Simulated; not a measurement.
A made-up structure of CH₃FSi₂, closed shell:

```json
{"atom": "F1", "x (Å)": "-1.5608", "y (Å)": "1.1956", "z (Å)": "3.0015"}
{"atom": "Si2", "x (Å)": "-0.5272", "y (Å)": "0.6430", "z (Å)": "1.9328"}
{"atom": "C3", "x (Å)": "0.4843", "y (Å)": "-0.3891", "z (Å)": "-1.0016"}
{"atom": "Si4", "x (Å)": "-0.6094", "y (Å)": "0.2473", "z (Å)": "0.3221"}
{"atom": "H5", "x (Å)": "0.8659", "y (Å)": "-1.3599", "z (Å)": "-0.8135"}
{"atom": "H6", "x (Å)": "1.2920", "y (Å)": "0.2551", "z (Å)": "-1.2388"}
{"atom": "H7", "x (Å)": "-0.1610", "y (Å)": "-0.4398", "z (Å)": "-1.8411"}
```

It is relaxed with PBE-D4/def2-SVP and then PBE0-D4/def2-TZVP. Atoms count as bonded within 1.22 times the sum of their covalent radii (H–H: 0.88 Å). The end point is not checked to be a true minimum.

Question: Does its bonding change? (A judgement: the text doesn't fix the answer.)

Answer: By the calculation: No: no bond forms or breaks.

Where it ends: The first stage lowers the energy by 3.97 eV in 9 steps. It ends as CH₃FSi₂ ([CH3][Si][Si][F]):
F1  (-1.501, 1.244, 3.237)
Si2  (-0.495, 0.704, 2.116)
C3  (0.480, -0.410, -1.073)
Si4  (-0.891, 0.225, 0.064)
H5  (0.860, -1.382, -0.755)
H6  (1.299, 0.303, -1.163)
H7  (0.033, -0.532, -2.065)
(Å)

Labels in which every atom is bracketed show which atoms are joined, not bond orders.

For scale, one of the runs: PBE0-D4/def2-TZVP relaxation, 154 basis functions, launched by `dft run in.yaml --threads 2 --pin off --events-out ev --progress --plain --max-ram 4352MiB`. The run took about 7 s on 2 CPU threads of an AMD EPYC 9R45 (shared host).
